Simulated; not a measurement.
Reactions of C2H9NSSi (`C[SiH](N)CS`).

Gas-phase electronic energies from the program, PBE0-D4/def2-TZVP geometries. CCSD(T)/CBS is the MP2 limit (def2-TZVPP, def2-QZVPP) plus CCSD(T) − MP2 in def2-TZVPP, frozen cores. This one scheme is used for every species. DFT in def2-TZVPP. Elements past krypton have def2 core potentials. For Mo outer-core shells are correlated without core-valence functions, which leaves a few kJ/mol of doubt a bond. One conformer a species, not always the lowest.

```json
{"reaction": "`C[SiH](N)CS` → `NCS` + `C[SiH]`", "ωB97X-V (kJ/mol)": "373", "PBE-D4 (kJ/mol)": "359", "HF/CBS(def2) (kJ/mol)": "340"}
{"reaction": "`C[SiH](N)CS` + `[SiH3]S` → `[SiH3]SCS` + `C[SiH2]N`", "ωB97X-V (kJ/mol)": "58", "PBE-D4 (kJ/mol)": "55", "HF/CBS(def2) (kJ/mol)": "57"}
{"reaction": "`C[SiH](N)CS` → `CN(C)[SiH2]S`", "ωB97X-V (kJ/mol)": "30", "PBE-D4 (kJ/mol)": "31", "HF/CBS(def2) (kJ/mol)": "19"}
{"reaction": "`C[SiH](N)CS` + NH₃ → `C[SiH](N)CN` + H₂S", "ωB97X-V (kJ/mol)": "37", "PBE-D4 (kJ/mol)": "42", "HF/CBS(def2) (kJ/mol)": "29"}
{"reaction": "`C[SiH](N)CS` → `CC(S)N[SiH3]`", "ωB97X-V (kJ/mol)": "103", "PBE-D4 (kJ/mol)": "105", "HF/CBS(def2) (kJ/mol)": "95"}
{"reaction": "`C[SiH](N)CS` + H₂S → `C[SiH](S)CS` + NH₃", "ωB97X-V (kJ/mol)": "-8", "PBE-D4 (kJ/mol)": "-16", "HF/CBS(def2) (kJ/mol)": "-2"}
{"reaction": "`C[SiH](N)CS` + `[O]=[Mo]([OH])([F])=[S]` → `C[SiH](F)CS` + `[NH2][Mo](=[O])([OH])=[S]`", "ωB97X-V (kJ/mol)": "-43", "PBE-D4 (kJ/mol)": "-36", "HF/CBS(def2) (kJ/mol)": "-59"}
{"reaction": "`C[SiH](N)CS` → `CNC([SiH3])S`", "ωB97X-V (kJ/mol)": "199", "PBE-D4 (kJ/mol)": "195", "HF/CBS(def2) (kJ/mol)": "205"}
{"reaction": "`C[SiH](N)CS` + H–F → `C[SiH](F)CS` + NH₃", "ωB97X-V (kJ/mol)": "-93", "PBE-D4 (kJ/mol)": "-85", "HF/CBS(def2) (kJ/mol)": "-110"}
{"reaction": "`C[SiH](N)CS` → `CCS` + `N[SiH]`", "ωB97X-V (kJ/mol)": "209", "PBE-D4 (kJ/mol)": "198", "HF/CBS(def2) (kJ/mol)": "177"}
```

Task: Give the CCSD(T)/CBS values in the same order. (An estimate is asked.)

Result: The calculation gave: 368, 58, 35, 43, 106, -11, -53, 206, -88, 203 kJ/mol.

Largest T1 diagnostic: 0.025, for `[O]=[Mo]([OH])([F])=[S]`.

Wall times of runs on species here (2 to 15 atoms): PBE-D4/def2-TZVPP single point (19 runs), 0.2 to 4.4 s each on 2 to 4 threads; PBE0-D4/def2-TZVPP single point (19 runs), 0.15 to 5.5 s each on 2 to 4 threads; CCSD(T)/def2-QZVPP single point (5 runs), 0.75 s to 3.9 min each on 2 threads; PBE0-D4/def2-TZVP relaxation (19 runs), 0.6 to 49 s each on 2 to 4 threads; PBE0-D4/def2-TZVP vibrational analysis (12 runs), 1.2 s to 3.5 min each on 2 to 4 threads; CCSD(T)/def2-TZVPP single point (19 runs), 0.25 s to 16 min each on 2 to 4 threads. They ran on various AMD EPYC, Arm Neoverse and Intel Xeon processors (where recorded). Some hosts were shared, so the times are rough. The program was a development build.
